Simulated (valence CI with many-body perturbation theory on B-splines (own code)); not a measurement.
## E1 line list for Bk⁸³⁺

Calculated by configuration interaction combined with many-body perturbation theory (CI+MBPT): four valence electrons over a frozen Dirac-Fock core [Ne], a basis of 11 s, 11 p, 9 d, 7 f, 5 g, 2 h, 1 i functions for each j, with the one-electron correlation potential Σ1 (screened to all orders), the two-electron term Σ2, the three-electron term Σ3, Breit, model QED; selected single and double excitations, second order for the rest (own B-spline code, finite nucleus).

No measured spectrum was set against this ion. As an estimate, large intervals hold to a few tenths of a per cent, small ones and those within an open d or f shell to about a per cent.

Lines 1 to 50 of 279 in falling wavelength, among levels below 3767.3 eV, chosen from the strongest by gf and those to the six lowest levels. Wavelengths and rates use the calculated energies. Electric multipoles are in the length gauge, E1 and E2 with the static RPA response of the core. Weak lines are less certain than strong ones. Lines between different terms over intervals too small for the method are left out, as are lines whose strength nearly cancels. The highest levels of a list are the least certain.

Levels are named by their leading jj configuration (3d3/2^4 stands for four electrons in 3d with j = 3/2), which in mixed levels can hold well under half, so a name can repeat and another be missing. Letters in brackets count levels of one name in rising energy.

```csv
λ vac (Å),Upper,Lower,A (s⁻¹),S (a.u.)
63.38,(3p1/2^2 3p3/2 3d3/2) J=3,(3s^2 3d3/2^2) J=2,9.28e+09,8.16e-03
57.98,(3s 3p1/2^2 3d3/2) J=2,(3s^2 3p1/2 3d3/2) J=1,1.36e+10,6.53e-03
55.11,(3s 3p1/2 3p3/2 3d3/2) J=4,(3s^2 3p3/2 3d3/2) J=3,2.19e+10,1.63e-02
54.23,(3s 3p1/2 3d3/2^2) J=3,(3s 3p1/2 3p3/2 3d3/2) J=2 [d],1.45e+10,7.99e-03
51.00,(3s 3p1/2 3p3/2 3d5/2) J=4 [b],(3s^2 3p3/2 3d5/2) J=3,1.38e+10,8.11e-03
49.41,(3s 3p1/2 3d3/2^2) J=2 [c],(3s^2 3d3/2^2) J=2,2.23e+10,6.65e-03
49.01,(3s 3p1/2 3p3/2 3d3/2) J=1 [c],(3s^2 3p3/2 3d3/2) J=1,2.86e+10,4.99e-03
48.81,(3s 3p1/2 3p3/2 3d5/2) J=5,(3s^2 3p3/2 3d5/2) J=4,4.40e+10,2.78e-02
48.50,(3s 3p1/2 3p3/2 3d3/2) J=3 [a],(3s 3p1/2 3p3/2^2) J=2 [b],1.25e+10,4.92e-03
48.41,(3s 3p1/2 3p3/2^2) J=3,(3s^2 3p3/2^2) J=2,3.45e+10,1.35e-02
48.24,(3s 3p1/2^2 3p3/2) J=2,(3s^2 3p1/2 3p3/2) J=2,2.74e+10,7.58e-03
47.69,(3s 3p1/2 3p3/2 3d5/2) J=4 [c],(3s^2 3p3/2 3d5/2) J=3,3.15e+10,1.52e-02
47.00,(3s 3p1/2 3p3/2 3d5/2) J=3 [b],(3s^2 3p3/2 3d5/2) J=2,4.29e+10,1.54e-02
46.83,(3s 3p1/2 3p3/2 3d5/2) J=2 [c],(3s^2 3p3/2 3d5/2) J=1,2.69e+10,6.83e-03
46.65,(3s 3p1/2 3p3/2 3d5/2) J=1 [c],(3s^2 3p3/2 3d5/2) J=1,4.41e+10,6.62e-03
46.60,(3s 3p1/2^2 3d5/2) J=3,(3s^2 3p1/2 3d5/2) J=3,3.79e+10,1.32e-02
46.58,(3s 3p1/2 3d3/2^2) J=3,(3s 3p1/2 3p3/2 3d3/2) J=3 [c],2.43e+10,8.48e-03
46.47,(3s 3p1/2 3p3/2 3d3/2) J=3 [c],(3s^2 3p3/2 3d3/2) J=3,4.76e+10,1.65e-02
46.09,(3s 3p1/2^2 3p3/2) J=2,(3s^2 3p1/2 3p3/2) J=1,3.64e+10,8.78e-03
46.00,(3s 3p1/2^2 3d5/2) J=3,(3s^2 3p1/2 3d5/2) J=2,5.95e+10,2.00e-02
45.92,(3p1/2^2 3p3/2 3d3/2) J=1,(3s 3p1/2 3p3/2 3d3/2) J=1 [c],4.80e+10,6.88e-03
45.19,(3p1/2^2 3p3/2^2) J=2,(3s 3p1/2 3p3/2^2) J=1 [a],2.95e+10,6.71e-03
45.05,(3s 3p1/2 3p3/2 3d5/2) J=2 [b],(3s^2 3p3/2 3d5/2) J=2,3.91e+10,8.83e-03
44.94,(3s 3p1/2^2 3d3/2) J=1,(3s^2 3p1/2 3d3/2) J=2,7.46e+10,1.00e-02
44.67,(3s 3p1/2 3d3/2^2) J=2 [b],(3s 3p1/2 3p3/2 3d3/2) J=3 [b],3.05e+10,6.71e-03
44.47,(3p1/2^2 3p3/2^2) J=2,(3s 3p1/2 3p3/2^2) J=2 [b],3.69e+10,8.00e-03
44.13,(3s 3p1/2 3p3/2 3d5/2) J=2 [c],(3s^2 3p3/2 3d5/2) J=3,3.88e+10,8.23e-03
44.06,(3s 3p1/2 3p3/2 3d5/2) J=2 [d],(3s^2 3p3/2 3d5/2) J=1,3.39e+10,7.15e-03
43.94,(3s 3p1/2 3p3/2 3d5/2) J=3 [d],(3s^2 3p3/2 3d5/2) J=3,4.61e+10,1.35e-02
43.79,(3p1/2^2 3p3/2 3d3/2) J=3,(3s 3p1/2 3p3/2 3d3/2) J=2 [c],2.19e+10,6.35e-03
43.50,(3s 3p1/2 3p3/2^2) J=2 [b],(3s^2 3p3/2^2) J=2,5.46e+10,1.11e-02
43.44,(3s 3p1/2 3p3/2 3d5/2) J=4 [b],(3s^2 3p3/2 3d5/2) J=4,2.25e+10,8.20e-03
43.41,(3s 3p1/2^2 3d3/2) J=1,(3s 3p1/2^2 3p3/2) J=1,3.06e+10,3.71e-03
43.25,(3s 3p1/2^2 3d5/2) J=2,(3s^2 3p1/2 3d5/2) J=3,8.50e+10,1.70e-02
43.19,(3s 3p1/2^2 3d3/2) J=2,(3s^2 3p1/2 3d3/2) J=2,6.30e+10,1.25e-02
42.94,(3s 3p1/2^2 3p3/2) J=1,(3s^2 3p1/2 3p3/2) J=2,8.23e+10,9.65e-03
42.85,(3p1/2^2 3p3/2 3d3/2) J=3,(3s 3p1/2 3p3/2 3d3/2) J=3 [c],4.34e+10,1.18e-02
42.84,(3s 3p1/2 3p3/2^2) J=1 [a],(3s^2 3p3/2^2) J=2,4.57e+10,5.32e-03
42.73,(3s 3p1/2^2 3d5/2) J=2,(3s^2 3p1/2 3d5/2) J=2,2.19e+10,4.22e-03
42.66,(3s 3p1/2 3d3/2^2) J=3,(3s 3p1/2 3p3/2 3d3/2) J=2 [b],1.79e+10,4.80e-03
42.56,(3s 3p1/2 3d3/2^2) J=2 [b],(3s 3p1/2 3p3/2 3d3/2) J=2 [b],5.79e+10,1.10e-02
42.51,(3s 3p1/2 3d3/2^2) J=1 [a],(3s 3p1/2 3p3/2 3d3/2) J=2 [d],3.81e+10,4.33e-03
42.48,(3s 3p1/2 3p3/2 3d3/2) J=1 [d],(3s^2 3p3/2 3d3/2) J=2,3.95e+10,4.49e-03
42.33,(3p1/2^2 3p3/2 3d3/2) J=1,(3p1/2^2 3p3/2^2) J=0,3.95e+10,4.44e-03
41.85,(3p1/2^2 3p3/2 3d3/2) J=1,(3s 3p1/2 3p3/2 3d3/2) J=2 [b],4.01e+10,4.35e-03
41.78,(3s 3p1/2^2 3d3/2) J=2,(3s 3p1/2^2 3p3/2) J=1,2.21e+10,3.97e-03
41.75,(3p1/2^2 3p3/2^2) J=0,(3s 3p1/2 3p3/2^2) J=1 [a],1.66e+11,5.98e-03
41.66,(3s 3p1/2 3p3/2 3d5/2) J=2 [d],(3s^2 3p3/2 3d5/2) J=3,2.83e+10,5.06e-03
41.61,(3s 3p1/2 3p3/2 3d3/2) J=2 [b],(3s 3p1/2 3p3/2^2) J=2 [b],5.05e+10,8.98e-03
41.55,(3s^2 3p1/2 3d3/2) J=2,(3s^2 3p1/2 3p3/2) J=2,2.35e+10,4.16e-03
```

Cost: the run behind this took 3.4 min on one thread of Arm Neoverse V1. The host was shared, so the time is rough.
